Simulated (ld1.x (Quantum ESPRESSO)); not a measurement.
## Pseudopotential generation for Po: TM semilocal, revPBE, scalar-relativistic.

- Element: Po
- Generator: ld1.x (Quantum ESPRESSO) 7.5
- Type: norm-conserving Troullier–Martins (semilocal form)
- Functional: revPBE
- Relativity: scalar-relativistic
- Frozen core: [Xe] 4f14
- Valence charge: 16
- Reference configuration: 5d10 6s2 6p3 (charge +1)
- Partial waves: 6s (bound): rc 1.35 bohr; 5d (bound): rc 1.40 bohr; 6p (bound): rc 1.65 bohr
- Local potential: the p channel
- Core correction: a·sin(br)/r model core inside 0.90 bohr

Results:

* Cutoffs needed: 120 Ry and 200 Ry (the cutoffs (Ry, on a coarse ladder) from which the occupation-weighted sum of valence levels, in a spherical-Bessel basis at the reference potential, stays within 10 and 1 mRy of its value at 400 Ry)
* Ghost test: no extra level below or beside the all-electron valence levels (s, d, p tested); the semilocal form is local in each channel, so this says nothing of the separable form that plane-wave codes build from it (spherical-Bessel basis up to 400 Ry, 20 bohr box)
* Largest excitation error: -31 meV (all-electron minus pseudo) for 5d10 6s0 6p6, out of 7 test configurations

Generation and tests took about 2.8 s on one core of a shared server CPU.
